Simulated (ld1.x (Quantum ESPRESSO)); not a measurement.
Pseudopotential generation for tellurium (Te): TM, PBE, scalar-relativistic.

```
Element                 : Te (Z = 52)
Generator               : ld1.x (Quantum ESPRESSO) 7.5
Type                    : norm-conserving Troullier–Martins (Kleinman–Bylander form)
Functional              : PBE
Relativity              : scalar-relativistic
Frozen core             : [Ar] 3d10
Valence charge          : 24
Reference configuration : 4s2 4p6 4d10 5s2 5p3 (charge +1)
Partial waves           : 4s (bound): rc 0.80 bohr; 4p (bound): rc 1.10 bohr; 4d (bound): rc 1.05 bohr
Local potential         : all-electron potential smoothed inside 0.70 bohr (lloc = -1)
Core correction         : none
```

Occupied shells without a wave of their own: 5p, 5s. They enter only through the test configuration that unscreens the potential.

All-electron outer shells of the reference configuration (PBE, scalar-relativistic, ld1.x):

```csv
shell,level (eV),outermost node (bohr),outermost maximum (bohr)
3d,-569.15,–,0.24
4s,-173.44,0.38,0.70
4p,-123.46,0.38,0.74
4d,-50.68,0.36,0.81
5s,-23.44,0.91,1.77
5p,-13.68,1.00,2.11
```

Task: Does this generation succeed?

Result: No. ld1.x (Quantum ESPRESSO) 7.5 stopped with "run_pseudo: Errors in PS-KS equation": the pseudo-atom solver did not find the valence states with the expected number of nodes, which is the usual sign of a ghost state. Before that it printed "Warning: n=2, l=0 expected 1 nodes, found 2".

Timing: the run behind this lasted 1.1 s of wall time on one thread (processor not recorded).
